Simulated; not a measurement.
Results of a calculation; reference values are marked as such.
Cm28+, 68 electrons, occupied as [Xe] 4f14. Code: a radial shooting solver on a logarithmic mesh with Libxc functionals. Model: scalar-relativistic Kohn-Sham, PBE, spin-unpolarised, spherical densities, point nucleus.

Normalised radial functions P(r) = r R(r), r in bohr:

| r | 5d |
|---|---|
| 0.001037 | 0.0000 |
| 0.001362 | 0.0001 |
| 0.001787 | 0.0002 |
| 0.002365 | 0.0004 |
| 0.003104 | 0.0008 |
| 0.004074 | 0.0016 |
| 0.00539 | 0.0034 |
| 0.007075 | 0.0068 |
| 0.009287 | 0.0136 |
| 0.01229 | 0.0273 |
| 0.01613 | 0.0522 |
| 0.02117 | 0.0966 |
| 0.02801 | 0.1733 |
| 0.03677 | 0.2865 |
| 0.04826 | 0.4332 |
| 0.06386 | 0.5805 |
| 0.08382 | 0.6309 |
| 0.11 | 0.4676 |
| 0.1456 | 0.0086 |
| 0.1911 | -0.5728 |
| 0.2508 | -0.8847 |
| 0.3292 | -0.5330 |
| 0.4356 | 0.4405 |
| 0.5717 | 1.2979 |
| 0.7504 | 1.3893 |
| 0.9929 | 0.7928 |
| 1.303 | 0.2422 |
| 1.711 | 0.0340 |
| 2.263 | 0.0016 |
| 2.971 | 0.0000 |

5d (empty): eigenvalue -765.29 eV, 2 radial nodes at r = 0.146, 0.388 bohr, <r> = 0.687 bohr, 90 % of the charge inside 0.971 bohr.

The calculation behind this took 0.2 s of wall time on one thread (processor not recorded).
